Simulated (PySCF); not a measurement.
## Nuclear quadrupole coupling in (OMe)3Hf-S-SiH3

(OMe)3Hf-S-SiH3, C₃H₁₂HfO₃SSi (singlet state).
Geometry (PBE0-D3(BJ)/def2-SVP, Å), atoms numbered from 1 in this order:
```
atom  x, y, z in Å
Hf1   -0.4727    0.1709    0.1485
O2    -2.0665   -0.0113    1.2049
C3    -3.1830   -0.3002    1.9690
O4    -0.4645   -1.0974   -1.2974
C5    -0.3685   -1.9665   -2.3684
O6     1.1083   -0.0040    1.2276
C7     2.2755   -0.1705    1.9503
S8    -0.5154    2.4868   -0.7468
Si9    1.4377    2.3713   -1.5947
H10   -2.9326   -0.3330    3.0439
H11   -3.9615    0.4692    1.8260
H12   -3.6167   -1.2766    1.6882
H13   -0.2559   -3.0100   -2.0248
H14   -1.2712   -1.9143   -3.0021
H15    0.5041   -1.7216   -3.0000
H16    2.1446   -0.9210    2.7496
H17    2.5815    0.7789    2.4236
H18    3.1014   -0.5072    1.2990
H19    1.4414    2.9175   -2.9839
H20    1.8868    0.9386   -1.6663
H21    2.4405    3.1164   -0.7759
```

Field gradients from the PBE0/pcSseg-1 (def2-TZVP on Hf) density (PySCF, non-relativistic but for the core potentials past Kr), principal values in atomic units, ordered |Vxx| ≤ |Vyy| ≤ |Vzz|:

```tsv
atom	Vxx	Vyy	Vzz
O2	-0.6611	-0.8802	1.5413
O4	-0.7183	-0.8401	1.5584
O6	-0.6990	-0.8550	1.5540
S8	-0.3333	-0.9980	1.3313
```

Find the asymmetry η = (Vxx − Vyy)/Vzz and the couplings χ = eQV/h (234.96 MHz × Q in barn × V in au), with Q(17O) = −0.0256 b, Q(33S) = −0.0678 b.

| atom | environment | nucleus | η | χzz (MHz) | χxx (MHz) | χyy (MHz) |
| --- | --- | --- | --- | --- | --- | --- |
| O2 | oxygen bonded to C and Hf | 17O | 0.14 | -9.27 | 3.98 | 5.29 |
| O4 | oxygen bonded to C and Hf | 17O | 0.08 | -9.37 | 4.32 | 5.05 |
| O6 | oxygen bonded to C and Hf | 17O | 0.10 | -9.35 | 4.20 | 5.14 |
| S8 | sulfur bonded to Hf and Si | 33S | 0.50 | -21.21 | 5.31 | 15.90 |

The tensor is traceless: Vxx + Vyy + Vzz = 0.

What is Vzz at O4 in SI units (1 au = 9.71736 × 10²¹ V/m²)?

1.5584 au = 15.144 × 10²¹ V/m².

Were the hydrogens deuterons (Q(2H) = 0.00286 b), χzz would run from 89 kHz (H20) to 187 kHz (H16, H11, H13, H10 and 5 more).

Isolated species at its PBE0-D3(BJ)/def2-SVP geometry, gas phase. Atoms past krypton carry effective core potentials; spin–orbit coupling is left out. These gradients aren't converged with respect to the basis.

Run time: the PBE0/pcSseg-1 Hf:def2-TZVP NMR shielding run behind this (21 atoms in its input) took 78 s on one thread of Arm Neoverse V2, with a peak memory of 1.4 GiB. The host was shared, so the time is rough.
